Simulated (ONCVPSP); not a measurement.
**Sn (Z = 50): ONCV pseudisation with LDA (Perdew-Wang 92), non-relativistic reference atom.**

ONCVPSP 4.0.1 input, shortened (lines: element, Z, core and valence counts, functional; n l f; lmax; l rc ep ncon nbas qcut; lloc lpopt rc5 dvloc0; l nproj debl; icmod fcfact rcfact), LDA (Perdew-Wang 92), non-relativistic:

```
  Sn 50.00    8    2  -001012      upf
    1    0    2.00
    2    0    2.00
    2    1    6.00
    3    0    2.00
    3    1    6.00
    3    2   10.00
    4    0    2.00
    4    1    6.00
    4    2   10.00
    5    0    2.00
    3
    0    1.60    0.00    4    7    3.60
    1    1.50    0.25    4    8    6.10
    2    1.05    0.00    4    8   10.40
    3    1.50    0.38    4    8    6.70
    4    5    0.75    0.00
    0    2    1.60
    1    2    2.30
    2    2    3.60
    3    2    0.70
    1    0.65    0.00
```

All-electron outer shells of the reference configuration (LDA (PZ), non-relativistic, ld1.x):

```tsv
shell	level (eV)	outermost node (bohr)	outermost maximum (bohr)
4p	-104.83	0.41	0.80
4d	-44.69	0.39	0.88
5s	-25.48	1.02	2.01
```

Question: Does this generation succeed?

Answer: No. ONCVPSP 4.0.1 stopped with "optimize: ERROR ps0norm > uunorm, code will stop": the continuity conditions at rc already need more norm inside rc than the all-electron wave has, so norm conservation cannot be met. It happened in the s channel.

Timing: the ONCVPSP run behind this lasted 0.22 s of wall time on one thread (processor not recorded).
